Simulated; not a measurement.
C₂H₃, charge +1, singlet, geometry from GFN2-xTB (a state made from the parent by changing its charge); the program with MP2/def2-SVP.

The input:
Input:
```yaml
crystal:
  periodic: [false, false, false]
  atoms:
    - {symbol: C, position_ang: [0.67175105, -0.09177650, 0.01549365]}
    - {symbol: C, position_ang: [-0.55011152, 0.07515777, -0.01268809]}
    - {symbol: H, position_ang: [1.73358218, -0.23684682, 0.03998434]}
    - {symbol: H, position_ang: [-1.11487650, 1.01897035, -0.05483287]}
    - {symbol: H, position_ang: [-1.34854289, -0.68241113, -0.00198485]}
basis:
  gaussian:
    orbitals: def2-SVP
total_charge: 1
magnetization: {spin_polarized: false}
correlation: {method: mp2}
scf: {lower_state_search: off}
```

What the program printed (banner, timings and long lists left out):

```
Functional definition: HF
these checks for a lower state are left out or cut short: stability, starts, cluster_reference, orbital_swaps, neighbouring_geometries, increment
445 factors; integrals over basis functions are off by at most 1.6e-3 eV
mean field evaluation 1: about -2093.2540 eV, gradient 2.9e1 eV
mean field evaluation 2: about -2093.2583 eV, gradient 2.9e1 eV
mean field evaluation 4: about -2095.7182 eV, gradient 3.1e0 eV
mean field evaluation 8: about -2095.8060 eV, gradient 1.0e-1 eV
mean field -2095.80601152 eV, -77.0194503349 hartree, gradient 1.4e-6 eV, S^2 0.000000; 0 other end points of the search recorded, 0 dependent functions left out
2 core orbitals not correlated
reference -2095.80601152 eV, -77.0194503349 hartree; 5, 5 occupied and 36, 36 virtual orbitals, 445 factors
second order -6.31460141 eV of doubles, -0.00000000 eV of singles
Total energy: -2102.12061293 eV, -77.2515076565 hartree
Checks for a lower state left out: stability, starts, cluster_reference, orbital_swaps, neighbouring_geometries, increment
```
